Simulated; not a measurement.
The numbers below are computed, except where a source is named.
Problem. Ionisation of neutral neptunium, [Rn] 5f4 6d1 7s2, to Np+, [Rn] 5f4 6d1 7s1, under several functionals. Scalar-relativistic Kohn-Sham, spin-unpolarised, spherical densities, point nucleus; a radial shooting solver on a logarithmic mesh with Libxc functionals. The NIST Atomic Spectra Database gives 6.266 eV (measured). Rank these functionals by the error of their Delta-SCF ionisation energy: LDA (Slater exchange, Perdew-Zunger correlation); LDA (Slater exchange, VWN5 correlation); PBE; BP86; exchange-only LDA; B86b exchange with PBE correlation; exchange-only PBE; PBEsol; SOGGA; RPBE.

Solution. From best to worst: exchange-only PBE 6.205 eV (-0.060); exchange-only LDA 6.153 eV (-0.113); RPBE 6.717 eV (+0.451); SOGGA 6.748 eV (+0.482); PBE 6.817 eV (+0.551); B86b exchange with PBE correlation 6.842 eV (+0.576); PBEsol 6.856 eV (+0.590); BP86 6.995 eV (+0.730); LDA (Slater exchange, VWN5 correlation) 7.040 eV (+0.775); LDA (Slater exchange, Perdew-Zunger correlation) 7.048 eV (+0.783). Spin polarisation and multiplet splitting are left out, so open shells lie too high by an amount that depends on their filling. Spin-orbit splitting is averaged out at the scalar-relativistic level.

Beside tabulated values, note that spin-unpolarised runs miss the spin-polarisation part of the exchange energy of open shells, and scalar-relativistic runs lack spin-orbit coupling.

Run times: 20 timed runs behind this took 0.26 to 0.29 s of wall time each (median 0.27 s), on one thread (processor not recorded).
